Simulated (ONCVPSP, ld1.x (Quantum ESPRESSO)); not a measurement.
# Pseudopotentials across the periodic table

Generated with ld1.x 7.5 (TM, RRKJ, ultrasoft, PAW), atompaw 4.2 or ONCVPSP 4.0.1. The cutoff is in Ry: for ld1.x and atompaw files where the sum of valence levels is converged to 10 mRy in a Bessel basis, for ONCV files where the hardest occupied wave has 1 mHa per electron of residual kinetic energy. The error is the largest all-electron minus pseudo excitation energy over each file’s own four to seven test configurations (ionisations up to +4, promotions, holes and added fractions of an electron), all of which were solved. The labels leave out finer settings (local radius, basis sizes, second energies), which also bear on the numbers. Spin-polarised tests are not counted. The rows are a selection from randomly drawn settings: files with unsolved tests, undetermined cutoffs or missed reference levels are left out.

A true bound ghost makes a file unfit for plane-wave use even where its test errors are small: the radial tests pick states by their node count and pass the ghost by.

```csv
element,potential,cutoff (Ry),largest error (meV),bound ghosts
P,"PAW, PBE, non-relativistic, rc 1.40/1.70 (sp), local smoothed, core correction yes, reference 3s2 3p3",18,-35,none
Ti,"ONCV, PBE, non-relativistic, rc 1.10/1.55/1.55 (spd), local smoothed, core correction yes, reference 3s2 3p6 3d2, qcut 4.6/9.7/8.1, projectors 2/2/1",374,+58,none
Ga,"ONCV, BLYP, scalar-relativistic, rc 1.70/2.30/2.35 (spd), local smoothed, core correction yes, reference 4s2 4p1, qcut 3.8/3.6/3.5, projectors 1/3/1",15,+108,none
Se,"ONCV, BLYP, scalar-relativistic, rc 1.50/1.45/1.55 (spd), local p, core correction yes, reference 4s2 4p2.5, qcut 3.8/6.1/7, projectors 1/0/2",78,-3.0,d
Rb,"TM, PBE, scalar-relativistic, rc 3.25/4.15/3.20 (spd), local s, core correction yes, reference 5s0.75 5p0.25",6,+5.9,none
I,"ONCV, PBE, fully relativistic, rc 1.75/1.85 (sp), local s, core correction yes, reference 5s2 5p5, qcut 3/3.8, projectors 0/2",51,-123,none
La,"ONCV, PBE, scalar-relativistic, rc 2.10/2.10/3.80/4.05 (spdf), local smoothed, core correction yes, reference 5s2 5p6 5d1 6s2, qcut 5.5/3.2/5/3.1, projectors 2/3/2/2",23,+4.3,none
Rn,"RRKJ, PBEsol, scalar-relativistic, rc 1.35/1.60 (sp), local s, core correction yes, reference 6s2 6p6",100,-189,none
```

Fill in the row for Hg: ONCV, PBEsol, scalar-relativistic, rc 1.40/1.60/1.75 (spd), local smoothed, core correction no, reference 5s2 5p6 5d10 6s2, qcut 8.6/6.9/10.1, projectors 2/2/2.

cutoff 58 Ry, largest error -22 meV, bound ghosts: none.

Time and hardware: 9 timed runs behind this took 2 to 4.6 s of wall time each (median 3.4 s), on one thread (processor not recorded).
